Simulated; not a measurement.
Ideal-gas functions of `N[SiH](F)S` at 600 K and 1 bar, from a frequency run at PBE0-D4/def2-TZVP.

Molar mass 97.19 g/mol, point group C1 (symmetry number 1), electronic degeneracy 1, moments of inertia 82.864, 145.849, 206.887 u Å². Harmonic wavenumbers (cm⁻¹, unscaled): 185, 205, 257, 307, 334, 361, 526, 697, 755, 835, 860, 905, 963, 1576, 2263, 2714, 3618, 3717.

Use S(trans) = R[1.5 ln M + 2.5 ln T − 1.1517]; rotational temperatures θ = 24.2544 K / I; S(rot) = R[ln(√π/σ · √(T³/θAθBθC)) + 1.5]; for each mode x = 1.438777 ν̃/T, S = R[x/(eˣ − 1) − ln(1 − e⁻ˣ)] and H = RT x/(eˣ − 1); 1 cm⁻¹ = 0.0119627 kJ/mol; R = 8.31446 J/(mol·K).

Problem. By hand: the entropy, in J/(mol·K).

Solution. Translation 180.5. Rotation: θ = 0.2927, 0.1663, 0.1172 K, giving 118.5. Vibration, mode by mode: 15.14, 14.30, 12.47, 11.05, 10.38, 9.77, 6.91, 4.95, 4.43, 3.80, 3.63, 3.33, 2.99, 0.93, 0.24, 0.09, 0.01, 0.01, in all 104.4. Electronic 0.0. Sum 403.4 J/(mol·K).

Problem. By hand: H − E and G − E in kJ/mol, counted from the electronic energy.

Solution. Zero-point energy ½ × 21078 × 0.0119627 = 126.1; thermal vibration 33.7; translation, rotation and pV give 4 RT = 20.0. H − E = 179.8 kJ/mol, and G − E = 179.8 − 600 × 403.4/1000 = -62.2 kJ/mol.

Vibration gives 26 % of the entropy. The sum counts one conformer and one mirror image; others add a mixing term.

Wall-clock times of runs on this molecule (8 atoms): PBE0-D4/def2-TZVP relaxation, 36 s; PBE0-D4/def2-TZVP vibrational analysis, 95 s. They ran on 2 threads of Arm Neoverse V2. The hosts were shared, so the times are rough. The program was a development build.
